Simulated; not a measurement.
Stretching the Sn1–F3 bond in FHSn (SMILES [F][SnH]) (multiplicity 1 held, fragments rigid). Energies count from the point at 1.961 Å.
Geometry at that point (charge 0, multiplicity 1):
| atom | x (Å) | y (Å) | z (Å) |
|---|---|---|---|
| Sn | -0.0910 | -0.1737 | 0.2189 |
| H | -1.0351 | -1.0891 | -1.0004 |
| F | 0.6204 | 1.0860 | -1.1050 |

Restricted levels (R-, RO-) in cc, def2 and unpolarised 6-31G sets keep to the state of the molecule at rest. Unrestricted levels (U-) break spin symmetry where that is lower. Curves can end on different states.

Cores are frozen in the correlated methods. Filled d and f shells under p-block atoms count as core.

The values were computed with an electronic-structure code (Gaussian orbitals).  In def2 rows elements past Kr take small-core potentials, without spin–orbit coupling.

### Question
One of these levels gives 713.9 kJ/mol for the energy at R = 6.275 Å. Which?
(A) R-SCS-MP2/def2-SVP
(B) U-MP2/def2-SVP
(C) R-HF/def2-SVP
(D) R-CCSD(T)/def2-SVP

### Answer
C, R-HF/def2-SVP. The others give 470.1 (U-MP2/def2-SVP), 599.6 (R-SCS-MP2/def2-SVP), -2248.5 (R-CCSD(T)/def2-SVP). The R-CCSD(T) curve has turned over and fallen far below the bound molecule: this is a failure of restricted coupled cluster, above all its perturbative triples, on a broken bond, and not the bond's true energy.

Doubts at one or more of the structures used: a restricted determinant that unrestricted orbitals would lower (R-HF/def2-SVP, R-SCS-MP2/def2-SVP, R-CCSD(T)/def2-SVP); a spin-contaminated determinant (U-MP2/def2-SVP); other coupled-cluster roots lie near (R-CCSD(T)/def2-SVP); T1 above 0.05 (R-CCSD(T)/def2-SVP).

The program is an electronic-structure code.
